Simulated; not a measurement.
Reactions of C$_{2}$H$_{9}$AlN$_{2}$, SMILES `C[N](C)[AlH][NH2]`.

Program: an electronic-structure code. Geometries: PBE0-D4/def2-TZVP. ΔE: electronic, gas phase. CCSD(T)/CBS adds triple-zeta CCSD(T) − MP2 to the extrapolated MP2 energy (def2 sets, frozen cores). This one scheme is used for every species. Functionals use def2-TZVPP. No spin–orbit coupling; open shells (•) take unrestricted orbitals. def2 core potentials past Kr. For Br, Se, Zr outer-core shells are correlated without core-valence functions, which leaves a few kJ/mol of doubt a bond. Scalar relativity is left out up to krypton. Each species was taken in one conformer, which may not be the lowest.

| reaction | ωB97M-V (kJ/mol) | HF/CBS(def2) (kJ/mol) | r2SCAN-D4 (kJ/mol) | CCSD/CBS(def2) (kJ/mol) | CCSD(T)/CBS(def2) (kJ/mol) |
| --- | --- | --- | --- | --- | --- |
| `C[N](C)[AlH][NH2]` + `O[SiH2][SiH3]` → `[NH2][AlH][O][SiH2][SiH3]` + `CNC` | -81 | -99 | -80 | -84 | -81 |
| `C[N](C)[AlH][NH2]` + `CC(C)N` → `C[N](C)[AlH2]` + `CC(N)CN` | 156 | 163 | 160 | 162 | 160 |
| `C[N](C)[AlH][NH2]` + H–F → `C[N](C)[AlH][F]` + NH₃ | -104 | -115 | -106 | -104 | -102 |
| `C[N](C)[AlH][NH2]` + H₂Se → `[NH2][AlH][SeH]` + `CNC` | -38 | -48 | -40 | -41 | -40 |
| `C[N](C)[AlH][NH2]` → `[NH2][AlH]`• + `C[N]C`• | 412 | 282 | 374 | 405 | 414 |
| `C[N](C)[AlH][NH2]` + `BC([SiH3])Cl` → `[NH2][AlH][CH]([SiH3])Cl` + `BN(C)C` | -72 | -61 | -70 | -69 | -72 |
| `C[N](C)[AlH][NH2]` + `[F][Zr]([F])([F])[Br]` → `[NH2][AlH][Br]` + `C[N](C)[Zr]([F])([F])[F]` | 3 | 9 | 4 | -1 | -1 |
| `C[N](C)[AlH][NH2]` + H₂S → `C[N](C)[AlH][SH]` + NH₃ | -26 | -21 | -30 | -27 | -29 |
| `C[N](C)[AlH][NH2]` + `C[SiH2]Cl` → `[NH2][AlH][CH2][SiH2]Cl` + `CNC` | 64 | 73 | 67 | 67 | 66 |
| `C[N](C)[AlH][NH2]` + H₂ → `C[N](C)[AlH2]` + NH₃ | 65 | 53 | 69 | 64 | 66 |

Largest T1 diagnostic: 0.016, for `C[N](C)[Zr]([F])([F])[F]`.

Wall-clock times of runs on species here (2 to 15 atoms): PBE0-D4/def2-TZVPP single point (25 runs), 0.05 to 16 s each on 2 to 4 threads, plus one NVIDIA H100 GPU for 2 of the runs; PBE0-D4/def2-TZVP vibrational analysis (21 runs), 0.15 s to 5.2 min each on 2 to 4 threads, plus one NVIDIA H100 GPU for one of the runs. They ran on various AMD EPYC, Arm Neoverse and Intel Xeon processors (where recorded). Some hosts and some GPUs were shared with other jobs. The program was a development build.
